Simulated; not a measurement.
An input meant for (BeS)3 ring (Be₃S₃) (charge 0, singlet; scaled by 0.92).

```yaml
crystal:
  periodic: [false, false, false]
  atoms:
    - {symbol: Be, position_ang: [0.571338, 1.125407, -0.277615]}
    - {symbol: S, position_ang: [-1.117938, 1.633903, -0.360998]}
    - {symbol: Be, position_ang: [-1.289223, -0.076149, 0.045863]}
    - {symbol: S, position_ang: [-0.889705, -1.752511, 0.432329]}
    - {symbol: Be, position_ang: [0.717893, -1.049232, 0.231832]}
    - {symbol: S, position_ang: [2.007635, 0.118582, -0.071402]}
basis:
  gaussian: {orbitals: def2-TZVPP}
magnetization: {spin_polarized: true, initial_magnetization: 0}
hamiltonian: {xc: {name: HF}}
correlation: {active_space: {window: {electrons: 3, orbitals: 2}}}
scf: {lower_state_search: off}
```

```sh
$ dft run in.yaml --threads 4 --pin off --events-out ev --progress --plain --max-ram 3916MiB
```

Shortened log:

```
Error: invalid value for `correlation.active_space`: it starts from restricted Hartree–Fock orbitals; set hamiltonian.xc: hf without magnetization.spin_polarized
```

The run behind this (6 atoms in its input) lasted 0.05 s of wall time on 4 threads of Arm Neoverse V1. The host was shared, so the time is rough. The program was a development build.
